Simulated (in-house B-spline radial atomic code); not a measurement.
Successive ionisation energies of dubnium; each step leads to the configuration of the next row (after the last: [He] 2s2 2p1/2(2)). Dirac energy differences include first-order Breit, QED and recoil terms. NIST's values go from ground level to ground level; the uncertainty of those that are theory runs from under 0.1 % in few-electron ions to several per cent in heavy many-electron ones. Computed with an all-electron radial atomic-structure program (B-spline basis): Dirac-Hartree-Fock, jj configuration that fills j = l - 1/2 first, finite nuclei.

A number in brackets counts the electrons of a j subshell.

```csv
ion,configuration,ionisation energy (eV),tabulated value (eV),tabulated kind,computed minus tabulated (eV),highest orbital,largest mean radius (bohr)
Db80+,[Ar] 3d3/2(4) 3d5/2(3),11028.9,11040,tabulated theory,-11,3d5/2,0.1271
Db81+,[Ar] 3d3/2(4) 3d5/2(2),11234.6,11240,tabulated theory,-5,3d5/2,0.12661
Db82+,[Ar] 3d3/2(4) 3d5/2(1),11441.9,11440,tabulated theory,2,3d5/2,0.12613
Db83+,[Ar] 3d3/2(4),?,?,tabulated theory,?,?,?
Db84+,[Ar] 3d3/2(3),12255.4,12250,tabulated theory,5,3d3/2,0.12512
Db85+,[Ar] 3d3/2(2),?,?,tabulated theory,?,?,?
Db86+,[Ar] 3d3/2(1),12699.8,12700,tabulated theory,0,3d3/2,0.12405
Db87+,[Ne] 3s2 3p6,13304.1,13300,tabulated theory,4,3p3/2,0.12352
Db88+,[Ne] 3s2 3p1/2(2) 3p3/2(3),?,?,tabulated theory,?,?,?
Db89+,[Ne] 3s2 3p1/2(2) 3p3/2(2),13686.5,13700,tabulated theory,-13,3p3/2,0.12264
Db90+,[Ne] 3s2 3p1/2(2) 3p3/2(1),13879.3,13900,tabulated theory,-21,3p3/2,0.12222
Db91+,[Ne] 3s2 3p1/2(2),16164.0,16200,tabulated theory,-36,3p1/2,0.11256
Db92+,[Ne] 3s2 3p1/2(1),16401.5,16400,tabulated theory,2,3p1/2,0.11224
Db93+,[Ne] 3s2,16875.0,16900,tabulated theory,-25,3s1/2,0.11191
Db94+,[Ne] 3s1,17094.4,17100,tabulated theory,-6,3s1/2,0.11156
Db95+,[He] 2s2 2p6,33777.0,33800,tabulated theory,-23,2p3/2,0.047149
Db96+,[He] 2s2 2p1/2(2) 2p3/2(3),34291.7,34300,tabulated theory,-8,2p3/2,0.04694
Db97+,[He] 2s2 2p1/2(2) 2p3/2(2),34810.0,34800,tabulated theory,10,2p3/2,0.046732
Db98+,[He] 2s2 2p1/2(2) 2p3/2(1),35332.0,35300,tabulated theory,32,2p3/2,0.046527
```

Question: Fill in the row of Db83+.

Answer: ionisation energy (eV): 12035.8; tabulated value (eV): 12040; computed minus tabulated (eV): -4; highest orbital: 3d3/2; largest mean radius (bohr): 0.12565.

Question: Fill in the row of Db85+.

Answer: ionisation energy (eV): 12476.7; tabulated value (eV): 12480; computed minus tabulated (eV): -3; highest orbital: 3d3/2; largest mean radius (bohr): 0.12458.

Question: Fill in the row of Db88+.

Answer: ionisation energy (eV): 13494.8; tabulated value (eV): 13500; computed minus tabulated (eV): -5; highest orbital: 3p3/2; largest mean radius (bohr): 0.12306.

Question: Where is the largest jump?

Answer: From Db94+ to Db95+, by a factor of 1.98 (17094 to 33777 eV); the highest orbital goes from 3s1/2 to 2p3/2.

Cost: 20 timed runs behind this took 0.11 to 0.77 s of wall time each (median 0.23 s), on one thread (processor not recorded).
